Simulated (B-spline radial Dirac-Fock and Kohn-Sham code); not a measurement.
## Conversion-electron coefficients: Ac, 100 keV

Z = 89 (actinium), transition energy 100 keV. These are calculated numbers from a radial atomic solver; the model is a Dirac-Hartree-Slater potential of the neutral atom with a Latter tail (no hole, which puts coefficients of high multipoles low close above an edge), finite nucleus with surface currents. The K shell is not open to conversion at this energy. Subshells that would emit electrons below 1 keV are left out.

The run's input, task.json:

```json
{"items": [{
  "Z": 89,
  "q": 0,
  "cfg": [[1, 0, 2], [2, 0, 2], [2, 1, 6], [3, 0, 2], [3, 1, 6], [3, 2, 10], [4, 0, 2], [4, 1, 6], [4, 2, 10], [4, 3, 14], [5, 0, 2], [5, 1, 6], [5, 2, 10], [6, 0, 2], [6, 1, 6], [6, 2, 1], [7, 0, 2]],
  "A": 227,
  "rrms": 5.6697,
  "do": "conversion",
  "gamma": [100],
  "edges": {"L1": 19840.0, "L2": 19083.0, "L3": 15871.0, "M1": 5002.0, "M2": 4656.0, "M3": 3909.0, "M4": 3370.0, "M5": 3219.0, "N1": 1269.0, "N2": 1080.0, "N3": 890.0, "N4": 675.0, "N5": 639.0, "N6": 319.0, "N7": 319.0, "O1": 272.0, "O2": 215.0, "O3": 167.0, "O4": 80.0, "O5": 80.0}
}]}
```

Run with: `python xray2_run.py task.json out`

| subshell | electron energy (keV) | E2 | E3 | M2 | M4 | M5 |
| --- | --- | --- | --- | --- | --- | --- |
| L1 | 80.16 | 0.204 | 5.08 | 30.0 | 1930 | 14800 |
| L2 | 80.92 | 4.43 | 121 | 3.44 | 347 | 3180 |
| L3 | 84.13 | 3.14 | 73.6 | 7.79 | 8330 | 123000 |
| M1 | 95.00 | 0.0629 | 1.73 | 7.90 | 721 | 6710 |
| M2 | 95.34 | 1.17 | 35.4 | 0.997 | 128 | 1340 |
| M3 | 96.09 | 0.876 | 21.6 | 2.25 | 2970 | 50500 |
| M4 | 96.63 | 0.0127 | 0.932 | 0.0383 | 64.8 | 1410 |
| M5 | 96.78 | 0.00780 | 1.30 | 0.00240 | 213 | 8590 |
| total |  | 10.6 | 282 | 56.4 | 16200 | 235000 |

Question: For a pure E3 transition, what fraction of decays emits a photon?

Answer: 1/(1 + α) = 0.00353 with the total α = 282; the total includes the outer subshells that are not listed.
